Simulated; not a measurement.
The numbers below are computed, except where a source is named.
Ionisation ladder of neptunium, from Np22+ to Np43+. Each ion is in the ground configuration listed by NIST, and IE = E(next ion) - E(this ion). Level of theory: scalar-relativistic Kohn-Sham, LDA (Slater exchange, VWN5 correlation), spin-polarised, spherical densities, finite nucleus; open shells are filled with parallel spins first (spin-orbit coupling, left out, can overturn this in heavy ions); Fermi nuclear charge, rms radius 5.7436 fm (a radial shooting solver on a logarithmic mesh with Libxc functionals).

species           configuration  IE, Delta-SCF (eV)  -e(HOMO) (eV)     HOMO  <r> HOMO (bohr)  IE, NIST (eV)    kind  error (eV)
Np22+             [Xe] 4f14 5d3              562.50         548.15    5d up            0.758            565  theory        -2.5
Np23+             [Xe] 4f14 5d2              592.07         577.60    5d up            0.751            596  theory        -3.9
Np24+             [Xe] 4f14 5d1              621.87         607.32    5d up            0.744            626  theory        -4.1
Np25+                 [Xe] 4f14              782.99         767.25       5p            0.676            770  theory       +13.0
Np26+    [Kr] 4d10 4f14 5s2 5p5              815.74         800.00  5p down            0.671            810  theory        +5.7
Np27+    [Kr] 4d10 4f14 5s2 5p4              848.37         832.75  5p down            0.666            850  theory        -1.6
Np28+    [Kr] 4d10 4f14 5s2 5p3              888.36         872.17    5p up            0.662            880  theory        +8.4
Np29+    [Kr] 4d10 4f14 5s2 5p2              922.09         905.93    5p up            0.657            980  theory       -57.9
Np30+    [Kr] 4d10 4f14 5s2 5p1              955.66         939.64    5p up            0.653           1020  theory       -64.3
Np31+        [Kr] 4d10 4f14 5s2              1119.8         1102.5       5s            0.599           1130  theory       -10.2
Np32+        [Kr] 4d10 4f14 5s1              1159.3         1141.9    5s up            0.596           1170  theory       -10.7
Np33+            [Kr] 4d10 4f14              1367.7         1336.3       4f            0.331           1280  theory       +87.7
Np34+            [Kr] 4d10 4f13              1432.0         1400.2  4f down            0.328           1360  theory       +72.0
Np35+            [Kr] 4d10 4f12              1497.4         1465.0  4f down            0.325           1430  theory       +67.4
Np36+            [Kr] 4d10 4f11              1563.7         1530.9  4f down            0.321           1510  theory       +53.7
Np37+            [Kr] 4d10 4f10              1631.0         1597.8  4f down            0.318           1590  theory       +41.0
Np38+             [Kr] 4d10 4f9              1699.3         1665.6  4f down            0.315           1670  theory       +29.3
Np39+             [Kr] 4d10 4f8              1768.5         1734.3  4f down            0.312           1740  theory       +28.5
Np40+             [Kr] 4d10 4f7              1855.1         1820.0    4f up            0.308           1820  theory       +35.1
Np41+             [Kr] 4d10 4f6              1927.2         1891.6    4f up            0.305           1910  theory       +17.2
Np42+             [Kr] 4d10 4f5              2000.2         1964.2    4f up            0.302           1990  theory       +10.2
Np43+             [Kr] 4d10 4f4              2074.1         2037.7    4f up            0.300           2070  theory        +4.1

Reference values: NIST Atomic Spectra Database (exp. = measured, semi-emp. = semi-empirical, theory = theoretical value adopted there). The ionisation energy per charge of the ion left behind rises most, in proportion, at Np25+ ([Xe] 4f14), from 24.875 to 30.115 eV. Open shells are spherical and high-spin; term and fine-structure splittings are not resolved. Spin-orbit splitting is averaged out at the scalar-relativistic level.

Time and hardware: 23 timed runs behind this needed 0.21 to 0.28 s of wall time each (median 0.22 s), on one thread (processor not recorded).
